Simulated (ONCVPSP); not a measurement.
# LDA (Perdew-Wang 92) ONCV dataset for Tb (Z = 65), scalar-relativistic all-electron reference.

| Item | Value |
| --- | --- |
| Element | Tb |
| Generator | ONCVPSP 4.0.1 |
| Type | optimised norm-conserving Vanderbilt (ONCV) |
| Functional | LDA (Perdew-Wang 92) |
| Relativity | scalar-relativistic |
| Frozen core | [Kr] 4d10 |
| Valence charge | 19 |
| Reference configuration | 4f9 5s2 5p6 6s1.5 6p0.5 |
| Partial waves | 5s+6s: rc 2.55 bohr, ncon 3, nbas 8, qcut 5.9 1/bohr, 2 projectors; 5p+6p: rc 2.70 bohr, ncon 3, nbas 7, qcut 6.2 1/bohr, 2 projectors; d scattering state at 0.15 Ha: rc 2.20 bohr, ncon 4, nbas 9, qcut 3.8 1/bohr, 2 projectors, debl 3.7 Ha; 4f: rc 0.95 bohr, ncon 3, nbas 8, qcut 21 1/bohr, 2 projectors, debl 3.7 Ha |
| Local potential | polynomial inside 0.65 bohr (lpopt 5, dvloc0 0 Ha) |
| Core correction | polynomial model core, fcfact 0.2 |

All-electron outer shells of the reference configuration (LDA (PZ), scalar-relativistic, ld1.x):

```tsv
shell	level (eV)	outermost node (bohr)	outermost maximum (bohr)
4d	-147.50	0.26	0.55
5s	-48.37	0.64	1.18
5p	-25.68	0.69	1.35
6s	-4.28	1.60	3.41
4f	-3.96	–	0.56
6p	-1.56	1.95	4.77
```

(1) Does the generator finish with these settings?

Results:

(1) No. ONCVPSP 4.0.1 stopped with "sratom123: lschfb convergence ERROR n,l,iter= 4 3 4": the all-electron bound-state solver failed for one shell.

Timing: the ONCVPSP run behind this lasted 0.05 s of wall time on one thread (processor not recorded).
